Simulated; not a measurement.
A set of 12 reactions (atomization), with CCSD(T)/CBS values in kJ/mol:

```json
{"reaction": "`CNC(O)S` → 2 C• + 7 H• + N• + O• + S•", "ΔE": "4324.8"}
{"reaction": "`[F][Al@H-]1[Cl+][Al@H-]([F])[Cl+]1` → 2 Al• + 2 Cl• + 2 F• + 2 H•", "ΔE": "2822.3"}
{"reaction": "`BC#CN` → B• + 2 C• + 4 H• + N•", "ΔE": "3180.6"}
{"reaction": "`N[SiH](F)S` → F• + 4 H• + N• + S• + Si•", "ΔE": "2803.3"}
{"reaction": "`C[CH2][SbH][SH]` → 2 C• + 7 H• + S• + Sb•", "ΔE": "3653.5"}
{"reaction": "`BNC=C` → B• + 2 C• + 6 H• + N•", "ΔE": "3934.0"}
{"reaction": "`O=CB[SiH3]` → B• + C• + 5 H• + O• + Si•", "ΔE": "3130.8"}
{"reaction": "`C[SiH](F)CN` → 2 C• + F• + 8 H• + N• + Si•", "ΔE": "4839.0"}
{"reaction": "`C1[SiH2]SS1` → C• + 4 H• + 2 S• + Si•", "ΔE": "2635.1"}
{"reaction": "`OB(O)O` → B• + 3 H• + 3 O•", "ΔE": "3071.9"}
{"reaction": "`[PH2][GeH2][SH]` → Ge• + 5 H• + P• + S•", "ΔE": "2146.5"}
{"reaction": "`F[Si](F)(F)Br` → Br• + 3 F• + Si•", "ΔE": "2147.4"}
```

Computed with an electronic-structure code on PBE0-D4/def2-TZVP structures; ΔE is electronic, products minus reactants. CBS: MP2 limit from def2 TZ/QZ plus the TZ coupled-cluster correction, frozen cores. Small cases extrapolate CCSD(T) itself. Functionals use def2-TZVPP. No spin–orbit coupling; open shells (•) take unrestricted orbitals. Spin–orbit coupling would lower the free atoms: a little for Al, B, C, Cl, F, O, S, Si; clearly for Br, Ge. def2 core potentials past Kr. For Br, Ge, Sb outer-core shells are correlated without core-valence functions, so the limit isn't a true one: a few kJ/mol of doubt a bond, and 10 to 20 or more in all where bonds break to atoms. Scalar relativity is left out up to krypton. Each species was taken in one conformer, which may not be the lowest. Close contacts that the SMILES don't draw, and that count in the energies: S···Si 2.66 Å in `C1[SiH2]SS1`.

(1) Give the mean, mean absolute and largest difference (level minus CCSD(T)/CBS, kJ/mol) for: PBE-D4, PBE0-D4, ωB97X-V, ωB97M-V, B2PLYP, PBE0, HF/def2-TZVPP, MP2/def2-TZVPP, SCS-MP2/def2-TZVPP, CCSD/def2-TZVPP, HF/def2-QZVPP, MP2/def2-QZVPP, HF/CBS(def2), MP2/CBS(def2). (Best estimate.)

The largest T1 diagnostic in the set is 0.021, for `O=CB[SiH3]` (customary mark 0.02).

CCSD(T)/CBS is a level of theory with its own doubt, and the functionals carry their triple-zeta basis error, so these figures describe this set and don't rank the functionals.

Answers

(1) The calculation gave: 
| level | mean | mean absolute | largest |
| --- | --- | --- | --- |
| PBE-D4 | 54.9 | 62.1 | 153.0 |
| PBE0-D4 | -8.0 | 32.5 | -76.4 |
| ωB97X-V | 9.2 | 19.7 | 31.0 |
| ωB97M-V | 9.7 | 18.7 | 43.2 |
| B2PLYP | -40.2 | 43.2 | -77.8 |
| PBE0 | -23.3 | 38.4 | -97.8 |
| HF/def2-TZVPP | -899.6 | 899.6 | -1360.7 |
| MP2/def2-TZVPP | -35.5 | 49.8 | -105.9 |
| SCS-MP2/def2-TZVPP | -52.2 | 52.2 | -95.8 |
| CCSD/def2-TZVPP | -144.3 | 144.3 | -202.1 |
| HF/def2-QZVPP | -893.4 | 893.4 | -1354.7 |
| MP2/def2-QZVPP | 20.6 | 36.8 | 91.8 |
| HF/CBS(def2) | -892.5 | 892.5 | -1353.8 |
| MP2/CBS(def2) | 58.4 | 63.5 | 122.1 |

Wall times of runs on species here (5 to 13 atoms): PBE-D4/def2-TZVPP single point (12 runs), 1.1 to 3.7 s each on 2 to 4 threads; wB97X-V/def2-TZVPP single point (12 runs), 2.8 to 12 s each on 2 to 4 threads; CCSD(T)/def2-QZVPP single point, 11 s on one NVIDIA H100 GPU, with 2 threads; wB97M-V/def2-TZVPP single point (12 runs), 3.9 to 19 s each on 2 to 4 threads; PBE0-D4/def2-TZVP relaxation (12 runs), 8.5 to 52 s each on 2 to 4 threads; PBE0-D4/def2-TZVP vibrational analysis (9 runs), 56 s to 2.7 min each on 2 to 4 threads. They ran on various AMD EPYC and Arm Neoverse processors (where recorded). Some hosts and some GPUs were shared, so the times are rough. The program was a development build.
